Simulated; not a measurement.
Results of a calculation; reference values are marked as such.
Np LXVIII, 26 electrons, occupied as [Ar] 3d8.

Code: a radial shooting solver on a logarithmic mesh with Libxc functionals. Model: non-relativistic Kohn-Sham, LB94 model potential, spin-polarised, spherical densities, point nucleus; open shells are filled with parallel spins first (spin-orbit coupling, left out, can overturn this in heavy ions); relativity is left out, which matters for an element this heavy.

Energy parts (hartree):
kinetic: 22064.0462
electron-nucleus: -46880.7895
Hartree: 3030.0766
(The LB94 potential has no energy functional, so no total or exchange-correlation energy is given.)

Orbitals (lengths in bohr, moments of r in powers of bohr; r(max) is where P^2 peaks):
[
 {"orbital": "1s down", "occ.": "1", "eigenvalue (hartree)": "-3952.133", "<1/r>": "92.49", "<r>": "0.01625", "r(max)": "0.01079"},
 {"orbital": "1s up", "occ.": "1", "eigenvalue (hartree)": "-3952.115", "<1/r>": "92.49", "<r>": "0.01625", "r(max)": "0.01079"},
 {"orbital": "2s up", "occ.": "1", "eigenvalue (hartree)": "-822.1876", "<1/r>": "22.03", "<r>": "0.06768", "r(max)": "0.05825"},
 {"orbital": "2s down", "occ.": "1", "eigenvalue (hartree)": "-822.0777", "<1/r>": "22.04", "<r>": "0.06766", "r(max)": "0.05824"},
 {"orbital": "2p up", "occ.": "3", "eigenvalue (hartree)": "-802.3701", "<1/r>": "22.08", "<r>": "0.05704", "r(max)": "0.04505"},
 {"orbital": "2p down", "occ.": "3", "eigenvalue (hartree)": "-802.3322", "<1/r>": "22.08", "<r>": "0.05702", "r(max)": "0.04505"},
 {"orbital": "3s up", "occ.": "1", "eigenvalue (hartree)": "-317.7071", "<1/r>": "8.975", "<r>": "0.1636", "r(max)": "0.1547"},
 {"orbital": "3s down", "occ.": "1", "eigenvalue (hartree)": "-317.2802", "<1/r>": "8.967", "<r>": "0.1637", "r(max)": "0.1548"},
 {"orbital": "3p up", "occ.": "3", "eigenvalue (hartree)": "-308.5953", "<1/r>": "8.944", "<r>": "0.1545", "r(max)": "0.1446"},
 {"orbital": "3p down", "occ.": "3", "eigenvalue (hartree)": "-308.1359", "<1/r>": "8.937", "<r>": "0.1546", "r(max)": "0.1446"},
 {"orbital": "3d up", "occ.": "5", "eigenvalue (hartree)": "-292.3706", "<1/r>": "8.874", "<r>": "0.1331", "r(max)": "0.1118"},
 {"orbital": "3d down", "occ.": "3", "eigenvalue (hartree)": "-291.9002", "<1/r>": "8.874", "<r>": "0.1331", "r(max)": "0.1117"}
]

The highest occupied level is 3d down at -7943.0 eV. The density falls to 0.001 e/bohr^3 at r = 0.51 bohr. The electron density at the nucleus is 5.78e+05 e/bohr^3.

The run behind this needed 0.21 s (wall time) on one thread (processor not recorded).
